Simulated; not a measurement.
Results of a calculation; reference values are marked as such.
The neodymium ion Nd4+, configuration [Xe] 4f1 6s1 (not the ground configuration).

Code: a radial shooting solver on a logarithmic mesh with Libxc functionals. Model: scalar-relativistic Kohn-Sham, BLYP, spin-polarised, spherical densities, finite nucleus; open shells are filled with parallel spins first (spin-orbit coupling, left out, can overturn this in heavy ions); Fermi nuclear charge, rms radius 4.9123 fm.

Energy parts (eV):
| part | energy |
|---|---|
| total | -261786.97 |
| kinetic | 278626.92 |
| electron-nucleus | -632279.29 |
| Hartree | 97864.40 |
| exchange-correlation | -5999.00 |

Orbitals (lengths in bohr, moments of r in powers of bohr):
\begin{tabular}{lrrrr}
orbital & occ. & eigenvalue (eV) & <r> & <r^2> \\ \hline
1s up & 1 & -43466.10 & 0.02363 & 0.0007599 \\
1s down & 1 & -43466.07 & 0.02363 & 0.0007599 \\
2s up & 1 & -7085.521 & 0.1010 & 0.01204 \\
2s down & 1 & -7085.499 & 0.1010 & 0.01204 \\
2p up & 3 & -6341.394 & 0.08880 & 0.009626 \\
2p down & 3 & -6341.374 & 0.08880 & 0.009626 \\
3s up & 1 & -1591.357 & 0.2664 & 0.08110 \\
3s down & 1 & -1590.965 & 0.2664 & 0.08107 \\
3p up & 3 & -1356.690 & 0.2646 & 0.08114 \\
3p down & 3 & -1356.300 & 0.2646 & 0.08110 \\
3d up & 5 & -1030.691 & 0.2419 & 0.06887 \\
3d down & 5 & -1030.384 & 0.2418 & 0.06884 \\
4s up & 1 & -368.4722 & 0.6029 & 0.4099 \\
4s down & 1 & -367.4634 & 0.6029 & 0.4099 \\
4p up & 3 & -290.8929 & 0.6364 & 0.4599 \\
4p down & 3 & -289.8882 & 0.6364 & 0.4599 \\
4d up & 5 & -180.3902 & 0.6912 & 0.5523 \\
4d down & 5 & -179.3947 & 0.6914 & 0.5527 \\
4f up & 1 & -61.2016 & 0.8492 & 0.8850 \\
4f down & 0 & -60.2633 & 0.8519 & 0.8914 \\
5s up & 1 & -90.1514 & 1.364 & 2.080 \\
5s down & 1 & -89.5741 & 1.366 & 2.085 \\
5p up & 3 & -68.6709 & 1.530 & 2.630 \\
5p down & 3 & -68.1647 & 1.531 & 2.631 \\
6s up & 1 & -33.3968 & 2.899 & 9.314 \\
6s down & 0 & -32.6026 & 2.906 & 9.363 \\
\end{tabular}

The highest occupied level is 6s up at -33.397 eV. The configuration is held as typed, so some empty levels lie below it. Spin moment in Bohr magnetons: 2. Summed over all electrons, <r^2> = 40.67 bohr^2, which gives a Langevin (diamagnetic) susceptibility term of -32.2 x 10^-6 cm^3/mol. The density falls to 0.001 e/bohr^3 at r = 3.97 bohr. The electron density at the nucleus is 4.727e+05 e/bohr^3 (large components only).

The calculation behind this took 0.32 s of wall time on one thread (processor not recorded).
